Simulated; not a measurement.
Reactions of CH5BF2Si, SMILES `CB(F)[SiH2]F`.

Calculated with an electronic-structure code (gas phase, PBE0-D4/def2-TZVP geometries, no zero-point term in ΔE). CCSD(T)/CBS is the MP2 limit (def2-TZVPP, def2-QZVPP) plus CCSD(T) − MP2 in def2-TZVPP, frozen cores. This one scheme is used for every species. DFT in def2-TZVPP. def2 core potentials past Kr. For I outer-core shells are correlated without core-valence functions, which leaves a few kJ/mol of doubt a bond. Each species was taken in one conformer, which may not be the lowest.

| reaction | CCSD(T)/CBS(def2) (kJ/mol) |
| --- | --- |
| `CB(F)[SiH2]F` + CH₃NH₂ → `CB(C)F` + `N[SiH2]F` | -201 |
| `CB(F)[SiH2]F` + `C=C(C)[SiH3]` → `C=C(C)B(C)F` + `F[SiH2][SiH3]` | -46 |
| `CB(F)[SiH2]F` + `[BH2][AlH2]` → `B[SiH2]F` + `C[B](F)[AlH2]` | ? |
| `CB(F)[SiH2]F` + `CN[SiH2]Cl` → `CN([SiH2]F)[SiH2]Cl` + `CBF` | -107 |
| `CB(F)[SiH2]F` + `C=[CH][AlH2]` → `CB(F)[SiH2][AlH2]` + `C=CF` | 192 |
| `CB(F)[SiH2]F` + `COCI` → `F[SiH2]OCI` + `CB(C)F` | -227 |
| `CB(F)[SiH2]F` + `NBO` → `NBO[SiH2]F` + `CBF` | ? |
| `CB(F)[SiH2]F` + `OB[SiH3]` → `CBF` + `OB[SiH2][SiH2]F` | -36 |

Q: Fill in the missing values. (Best estimate.)

A: The calculation gave: `CB(F)[SiH2]F` + `[BH2][AlH2]` → `B[SiH2]F` + `C[B](F)[AlH2]`: +7.3 kJ/mol; `CB(F)[SiH2]F` + `NBO` → `NBO[SiH2]F` + `CBF`: -147.7 kJ/mol.

Largest T1 diagnostic: 0.014, for `OB[SiH2][SiH2]F`.

Wall times of runs on species here (6 to 14 atoms): PBE0-D4/def2-TZVPP single point (22 runs), 0.65 to 7 s each on 2 to 4 threads, plus one NVIDIA H100 GPU for one of the runs; PBE0-D4/def2-TZVP vibrational analysis (16 runs), 16 s to 4.3 min each on 2 to 4 threads. They ran on various AMD EPYC, Arm Neoverse and Intel Xeon processors (where recorded). Some hosts and some GPUs were shared, so the times are rough. The program was a development build.
